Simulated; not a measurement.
Stepwise reaction of `[CH3][Y]([F])[F]` with ammonia, as a gas-phase model of exchange steps in deposition or etching. ΔE in kJ/mol.

Program: an electronic-structure code. Geometries: PBE0-D4/def2-TZVP. ΔE: electronic, gas phase. CBS: MP2 limit from def2 TZ/QZ plus the TZ coupled-cluster correction, frozen cores. This one scheme is used for every species. Functionals use def2-TZVPP. B3LYP here is the variant with VWN-RPA as its local correlation; programs differ in this. Elements past krypton have def2 core potentials. For Y outer-core shells are correlated without core-valence functions, which leaves a few kJ/mol of doubt a bond. One conformer a species, not always the lowest.

| step | reaction | PBE-D4 | B3LYP-D4 | ωB97M-V | CCSD(T)/CBS |
| --- | --- | --- | --- | --- | --- |
| 1 | `[CH3][Y]([F])[F]` + NH₃ → `[CH3][Y]([NH2])[F]` + H–F | 134.5 | 136.5 | 134.1 | 128.1 |
| 2 | `[CH3][Y]([NH2])[F]` + NH₃ → `[CH3][Y]([NH2])[NH2]` + H–F | 138.8 | 141.7 | 140.9 | 133.7 |

(1) By hand: ΔE of the 2 steps together at CCSD(T)/CBS.

Answers

(1) (128.1) + (133.7) = 261.8 kJ/mol, or 130.9 kJ/mol a step.

In ΔE each step is higher than the one before. All are uphill at CCSD(T)/CBS. PBE-D4 differs from CCSD(T)/CBS by 5.1 to 6.4 kJ/mol a step. Isolated molecules leave out the surface, adducts and barriers. Largest T1 diagnostic: 0.015.

Wall times of runs on species here (2 to 11 atoms): PBE-D4/def2-TZVPP single point (5 runs), 0.2 to 2.6 s each; B3LYP-D4/def2-TZVPP single point (5 runs), 0.25 to 4.1 s each; PBE0-D4/def2-TZVP relaxation (5 runs), 0.76 to 45 s each; CCSD(T)/def2-TZVPP single point (5 runs), 0.25 s to 2.9 min each. They ran on 2 to 4 threads of AMD EPYC 7R13 or Arm Neoverse V1 (where recorded). Some hosts were shared, and the program was a development build.
